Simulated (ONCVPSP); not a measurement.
Building the ONCV potential for Bk (Z = 97) (PBE, fully relativistic).

Input for ONCVPSP 4.0.1:

```
# ATOM AND REFERENCE CONFIGURATION
# atsym  z   nc   nv     iexc    psfile
  Bk 97.00   13    5        4      upf
#
#   n    l    f
    1    0    2.00
    2    0    2.00
    2    1    6.00
    3    0    2.00
    3    1    6.00
    3    2   10.00
    4    0    2.00
    4    1    6.00
    4    2   10.00
    4    3   14.00
    5    0    2.00
    5    1    6.00
    5    2   10.00
    5    3    9.00
    6    0    2.00
    6    1    6.00
    7    0    1.75
    7    1    0.25
#
# PSEUDOPOTENTIAL AND OPTIMIZATION
# lmax
    3
#
#   l,   rc,      ep,       ncon, nbas, qcut
    0    2.00    0.00    5    9    4.60
    1    2.70    0.00    4    9    4.20
    2    2.20    0.16    3    6    4.30
    3    1.60    0.00    4    8    8.70
#
# LOCAL POTENTIAL
# lloc, lpopt,  rc(5),   dvloc0
    3    5    1.60    0.00
#
# VANDERBILT-KLEINMAN-BYLANDER PROJECTORs
# l, nproj, debl
    0    2    1.90
    1    2    2.90
    2    2    2.30
    3    0    1.30
#
# MODEL CORE CHARGE
# icmod, fcfact, rcfact
    1    0.65    0.00
#
# LOG DERIVATIVE ANALYSIS
# epsh1, epsh2, depsh
   -4.00    5.00    0.02
#
# OUTPUT GRID
# rlmax, drl
    6.00    0.01
#
# TEST CONFIGURATIONS
# ncnf
    4
# nvcnf
#   n    l    f
    5
    5    3    9.00
    6    0    2.00
    6    1    6.00
    7    0    2.00
    7    1    0.00
#
    5
    5    3    9.00
    6    0    2.00
    6    1    6.00
    7    0    1.00
    7    1    0.00
#
    5
    5    3    9.00
    6    0    2.00
    6    1    6.00
    7    0    0.00
    7    1    0.00
#
    6
    5    3    9.00
    6    0    2.00
    6    1    6.00
    7    0    0.00
    7    1    0.00
    6    2    1.00
#
```

Command:

```bash
oncvpspr.x < Bk.dat > Bk.out
```

Resulting log (shortened: citation, most of the input echo, consistency checks and plot data are left out):

```
[... start of the log left out ...]
    Residual kinetic energy error=  1.23D-03 Ha

    Energy error per electron        Cutoff
         Ha          eV             Ha
         0.01000     0.27211       32.70
         0.00100     0.02721       39.63
         0.00010     0.00272      100.93
         0.00001     0.00027      133.70

Construct Vanderbilt / Kleinmman-Bylander projectors

B matrix Hermiticity error, ll=  0  kap= -1
   1   2    1.9830D-04

  Orthonormal projector coefficients  2.3104E+02  1.0160E+01

B matrix Hermiticity error, ll=  1  kap= -2
   1   2    3.2438D-05

  Orthonormal projector coefficients  9.6814E+00  9.4594E-01

B matrix Hermiticity error, ll=  1  kap=  1
   1   2    7.2877D-05

  Orthonormal projector coefficients  1.1299E+01  6.3438E+00

B matrix Hermiticity error, ll=  2  kap= -3
   1   2   -1.8967D-04

  Orthonormal projector coefficients  8.3814E+00  6.6473E-01

B matrix Hermiticity error, ll=  2  kap=  2
   1   2   -1.9929D-04

  Orthonormal projector coefficients  8.4907E+00  7.9391E-01
oncvpsp_r: lschvkbb convergence ERROR, n= 4  l= 3
```

The run stopped because the bound-state solver with the separable projectors failed.

The run took about 2.8 s on one core of a shared server CPU.
